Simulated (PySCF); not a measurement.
Someone meant to run CAMB3LYP/6-31G run with PySCF on C$_{2}$H$_{7}$AlO, triplet, at a GFN2-xTB geometry (such geometries of metal compounds can be far from the true shape) (a higher spin typed on purpose: for a closed-shell molecule this is an excited state).

The PySCF input:
```python
from pyscf import gto, scf, dft

mol = gto.Mole()
mol.atom = '''
    Al   -0.21726355    0.05685293   -0.15078341
    C    -1.39644134   -1.82791605    0.36230753
    H    -0.81021246   -2.68077585    0.04251600
    H    -2.33337689   -1.76149346   -0.17942578
    H    -1.55478947   -1.83618493    1.43382899
    C     0.53629023    2.05299802   -0.95926230
    H     1.45259419    1.86292711   -1.50475370
    H     0.70801717    2.70751803   -0.11344070
    H    -0.24313167    2.43570712   -1.60870083
    O     1.11174825   -0.29091922    0.77156608
    H     1.87224596   -0.48992416    1.29936025
'''
mol.basis = '6-31g'
mol.spin = 2
mol.verbose = 4
mol.build()

mf = dft.UKS(mol)
mf.xc = 'camb3lyp'
mf.omega = 0.6236
mf.kernel()
```

What the program printed (banner, timings and long lists left out):

```
PySCF version 2.14.0

[INPUT] verbose = 4
[INPUT] num. atoms = 11
[INPUT] num. electrons = 40
[INPUT] charge = 0
[INPUT] spin (= nelec alpha-beta = 2S) = 2
[INPUT] symmetry False subgroup None
[INPUT] Mole.unit = angstrom
[INPUT] Symbol           X                Y                Z      unit          X                Y                Z       unit  Magmom
[INPUT]  1 Al    -0.217263550000   0.056852930000  -0.150783410000 AA   -0.410568606351   0.107436467079  -0.284939349028 Bohr   0.0
[INPUT]  2 C     -1.396441340000  -1.827916050000   0.362307530000 AA   -2.638891681621  -3.454260713197   0.684662004568 Bohr   0.0
[INPUT]  3 H     -0.810212460000  -2.680775850000   0.042516000000 AA   -1.531079652110  -5.065932157848   0.080343595912 Bohr   0.0
[INPUT]  4 H     -2.333376890000  -1.761493460000  -0.179425780000 AA   -4.409443267489  -3.328740209613  -0.339065583886 Bohr   0.0
[INPUT]  5 H     -1.554789470000  -1.836184930000   1.433828990000 AA   -2.938126279658  -3.469886631754   2.709544100562 Bohr   0.0
[INPUT]  6 C      0.536290230000   2.052998020000  -0.959262300000 AA    1.013441657980   3.879603992074  -1.812743028620 Bohr   0.0
[INPUT]  7 H      1.452594190000   1.862927110000  -1.504753700000 AA    2.745005189234   3.520422027927  -2.843572377926 Bohr   0.0
[INPUT]  8 H      0.708017170000   2.707518030000  -0.113440700000 AA    1.337958542790   5.116467554022  -0.214371854379 Bohr   0.0
[INPUT]  9 H     -0.243131670000   2.435707120000  -1.608700830000 AA   -0.459452268508   4.602819376453  -3.040003985060 Bohr   0.0
[INPUT] 10 O      1.111748250000  -0.290919220000   0.771566080000 AA    2.100899711964  -0.549757650172   1.458048578204 Bohr   0.0
[INPUT] 11 H      1.872245960000  -0.489924160000   1.299360250000 AA    3.538032102223  -0.925822484208   2.455435009646 Bohr   0.0

nuclear repulsion = 146.780770827572
number of shells = 36
number of NR pGTOs = 140
number of NR cGTOs = 54
basis = 6-31g
ecp = {}

******** <class 'pyscf.dft.uks.UKS'> ********
method = UKS
initial guess = minao
damping factor = 0
level_shift factor = 0
DIIS = <class 'pyscf.scf.diis.CDIIS'>
diis_start_cycle = 1
diis_space = 8
diis_damp = 0
SCF conv_tol = 1e-09
SCF conv_tol_grad = None
SCF max_cycles = 50
direct_scf = True
direct_scf_tol = 1e-13
number electrons alpha = 21  beta = 19
XC library pyscf.dft.libxc version 7.1.2
    S. Lehtola, C. Steigemann, M. J. T. Oliveira, and M. A. L. Marques,  SoftwareX 7, 1–5 (2018)
XC functionals = camb3lyp
    T. Yanai, D. P. Tew, and N. C. Handy,  Chem. Phys. Lett. 393, 51 (2004)
radial grids:
    Treutler-Ahlrichs [JCP 102, 346 (1995); DOI:10.1063/1.469408] (M4) radial grids

becke partition: Becke, JCP 88, 2547 (1988); DOI:10.1063/1.454033
pruning grids: <function nwchem_prune>
grids dens level: 3
symmetrized grids: False
atomic radii adjust function: <function treutler_atomic_radii_adjust>
small_rho_cutoff = 0
Set gradient conv threshold to 3.16228e-05
tot grids = 130160
init E= -397.751407966101

cycle= 1 E= -397.667618354821  delta_E= 0.0838  |g|= 0.527  |ddm|= 2.21
cycle= 2 E= -397.555347874128  delta_E= 0.112  |g|= 0.759  |ddm|= 0.883
cycle= 3 E= -397.786330301822  delta_E= -0.231  |g|= 0.0614  |ddm|= 0.508
cycle= 4 E= -397.788545843304  delta_E= -0.00222  |g|= 0.0239  |ddm|= 0.128
cycle= 5 E= -397.789061251195  delta_E= -0.000515  |g|= 0.00556  |ddm|= 0.0505
cycle= 6 E= -397.789137923022  delta_E= -7.67e-05  |g|= 0.00169  |ddm|= 0.0357
cycle= 7 E= -397.789143571099  delta_E= -5.65e-06  |g|= 0.000526  |ddm|= 0.00734
cycle= 8 E= -397.789144227399  delta_E= -6.56e-07  |g|= 0.000154  |ddm|= 0.00177
cycle= 9 E= -397.789144308606  delta_E= -8.12e-08  |g|= 5.33e-05  |ddm|= 0.000835
cycle= 10 E= -397.789144317161  delta_E= -8.55e-09  |g|= 1.76e-05  |ddm|= 0.000259
cycle= 11 E= -397.78914431804  delta_E= -8.79e-10  |g|= 3.36e-06  |ddm|= 8.41e-05
Extra cycle  E= -397.78914431806  delta_E= -1.99e-11  |g|= 1.92e-06  |ddm|= 1.03e-05
converged SCF energy = -397.78914431806  <S^2> = 2.0124994  2S+1 = 3.0083214
```

Q: What went wrong, and how is it mended?

A: Omega was given in inverse ångström, but PySCF reads inverse bohr. The run ends without an error, but with the wrong result: -397.78914 Eh against -397.81519 Eh for the correct input (16.34 kcal/mol). Mend: drop the line or give bohr^-1.
```diff
 mf.xc = 'camb3lyp'
-mf.omega = 0.6236
 mf.kernel()
```
